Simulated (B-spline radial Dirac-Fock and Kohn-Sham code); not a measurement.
## Scattering functions of Ba⁵²⁺

System: the Ba⁵²⁺ ion, [He] 2s2.

The computed values come from a radial B-spline solver: relativistic Hartree-Fock (Dirac-Fock) wave functions, averaged over the configuration. f₀ is the Fourier transform of the spherical electron density, S the Waller-Hartree incoherent function, and s = sin θ/λ.

| s (Å⁻¹) | f₀ | S |
| --- | --- | --- |
| 0 | 4.000 | 0.000 |
| 0.08 | 3.999 | 0.003 |
| 0.1 | 3.998 | 0.004 |
| 0.12 | 3.997 | 0.006 |
| 0.14 | 3.996 | 0.008 |
| 0.18 | 3.994 | 0.013 |
| 0.22 | 3.990 | 0.019 |
| 0.27 | 3.986 | 0.029 |
| 0.33 | 3.978 | 0.043 |
| 0.41 | 3.967 | 0.066 |
| 0.5 | 3.951 | 0.097 |
| 0.62 | 3.925 | 0.148 |
| 0.76 | 3.888 | 0.218 |
| 0.94 | 3.831 | 0.325 |
| 1.16 | 3.748 | 0.476 |
| 1.43 | 3.628 | 0.683 |
| 1.76 | 3.460 | 0.952 |
| 2.17 | 3.231 | 1.281 |
| 2.67 | 2.940 | 1.637 |
| 3.28 | 2.598 | 1.975 |
| 4.05 | 2.223 | 2.257 |
| 4.98 | 1.884 | 2.466 |
| 6.14 | 1.613 | 2.657 |

f₀ starts at the number of electrons, 4, and has fallen to half at s ≈ 4.66 Å⁻¹. The sum of ⟨r²⟩ over the electrons is 0.02696 bohr².
